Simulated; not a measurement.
Input:

Input:
```yaml
crystal:
  periodic: [false, false, false]
  atoms:
    - {symbol: Si, position_ang: [-0.05446077, -0.02835933, 0.41810595]}
    - {symbol: O, position_ang: [0.75189091, -1.21217452, -0.21553791]}
    - {symbol: H, position_ang: [1.05097533, -1.46321381, -1.10216151]}
    - {symbol: O, position_ang: [-0.69291771, 1.24288361, -0.23721083]}
    - {symbol: H, position_ang: [-0.76031015, 1.61457176, -1.12933179]}
basis:
  gaussian:
    orbitals: def2-TZVPD
hamiltonian:
  xc: {name: r2SCAN}
total_charge: 1
magnetization: {spin_polarized: true, initial_magnetization: 1}
output: {forces: true}
```

### Question
What final total energy does it print?

### Answer
-440.85806 Eh (r2SCAN/def2-TZVPD). The basis has 141 functions.
